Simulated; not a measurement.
`[OH][Mo](=[S])(=[S])[Cl]` + dimethylamine → `C[N](C)[Mo]([OH])(=[S])=[S]` + HCl at 600 K and 1 bar (ligand exchange at a Mo–Cl bond).

Gas-phase electronic energies from the program, PBE0-D4/def2-TZVP geometries. CBS: MP2 limit from def2 TZ/QZ plus the TZ coupled-cluster correction, frozen cores. This one scheme is used for every species. Elements past krypton have def2 core potentials. For Mo outer-core shells are correlated without core-valence functions, which leaves a few kJ/mol of doubt a bond. Each species was taken in one conformer, which may not be the lowest.

```tsv
species	CCSD(T)/CBS energy (Eh)	H − E (kJ/mol)	S (J/(mol·K))
`[OH][Mo](=[S])(=[S])[Cl]`	-1399.40594	102.9	437.7
`CNC`	-135.00321	284.6	333.5
`C[N](C)[Mo]([OH])(=[S])=[S]`	-1074.01669	347.0	566.5
HCl	-460.38127	35.4	207.2
```

H − E and S are ideal-gas, rigid-rotor, harmonic terms from PBE0-D4/def2-TZVP, for one conformer and one mirror image of each species. 1 Eh = 2625.50 kJ/mol, R = 8.31446 J/(mol·K).

**Question.** By hand: ΔE, ΔH, ΔS and ΔG.

**Answer.** ΔE = (-1074.01669) + (-460.38127) − (-1399.40594) − (-135.00321) = 0.01119 Eh = 29.4 kJ/mol. Δ(H − E) = 347.0 + 35.4 − 102.9 − 284.6 = -5.1, so ΔH = 24.3 kJ/mol. ΔS = 566.5 + 207.2 − 437.7 − 333.5 = 2.5 J/(mol·K). ΔG = 24.3 − 600 × (2.5)/1000 = 22.8 kJ/mol.

**Question.** By hand: the equilibrium constant, and the temperature at which ΔG would vanish if ΔH and ΔS stayed fixed.

**Answer.** log₁₀ K = −ΔG/(RT ln 10) = -2.0. ΔG = 0 at ΔH/ΔS = 9720 K, far beyond where these terms or the molecules hold.

The number of gas molecules stays the same, so ΔS is small and ΔH decides. A doubt of 5 kJ/mol in ΔE shifts log₁₀ K by 0.4 here. Other conformers and mirror images would add mixing entropy, several J/(mol·K) or more a flexible species. Modes under 60 cm⁻¹, often nearly free rotors, make the harmonic entropy too high. These are equilibria of isolated gas molecules and say nothing of rates. Largest T1 diagnostic: 0.024 (customary marks: 0.02 for closed shells, 0.045 for open ones).

Wall-clock times of runs on species here (2 to 14 atoms): PBE0-D4/def2-TZVP relaxation (4 runs), 0.65 s to 3.7 min each on 2 to 4 threads, plus one NVIDIA H100 GPU for one of the runs; PBE0-D4/def2-TZVP vibrational analysis (4 runs), 1.5 s to 4 min each on 2 to 4 threads, plus one NVIDIA H100 GPU for one of the runs. The processor was Arm Neoverse V2 (where recorded). Some hosts and some GPUs were shared with other jobs. The program was a development build.
